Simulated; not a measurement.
Geometry (Å), basis def2-TZVPD:
```xyz
2

Se     0.00000     0.00000    -0.68077
Cl     0.00000     0.00000     1.36154
```

Output of a run of the program:

```
WARN dft: RAYON_NUM_THREADS=1 ignored (pool sized by the plan → 1); use --threads N
Functional definition: B3LYP
integrals: 0.03 GiB planned
740 factors; their error is unknown
mean field: 0.48 GiB planned
mean field evaluation 1: about -77861.1291 eV, gradient 2.4e1 eV
mean field evaluation 2: about -77844.6206 eV, gradient 5.7e1 eV
mean field evaluation 4: about -77863.8455 eV, gradient 2.4e0 eV
mean field evaluation 8: about -77864.1191 eV, gradient 8.6e-2 eV
mean field evaluation 16: about -77864.1192 eV, gradient 1.8e-5 eV
mean field -77864.11917779 eV, -2861.4536015882 hartree, gradient 1.8e-5 eV, S^2 2.005008; 0 other end points of the search recorded, 0 dependent functions left out
reference -77864.11937936 eV, -2861.4536089959 hartree; 26, 24 occupied and 77, 79 virtual orbitals, 740 factors
Total energy: -77864.11937936 eV, -2861.4536089959 hartree
```

Question: Write an input that produces this run.

Answer: Several could match; the one computed here: 
Input:
```yaml
crystal:
  periodic: [false, false, false]
  atoms:
    - {symbol: Se, position_ang: [-0.00000000, -0.00000000, -0.68077172]}
    - {symbol: Cl, position_ang: [0.00000000, 0.00000000, 1.36154344]}
basis:
  gaussian:
    orbitals: def2-TZVPD
hamiltonian:
  xc: {name: B3LYP}
total_charge: 1
magnetization: {spin_polarized: true, initial_magnetization: 2}
```
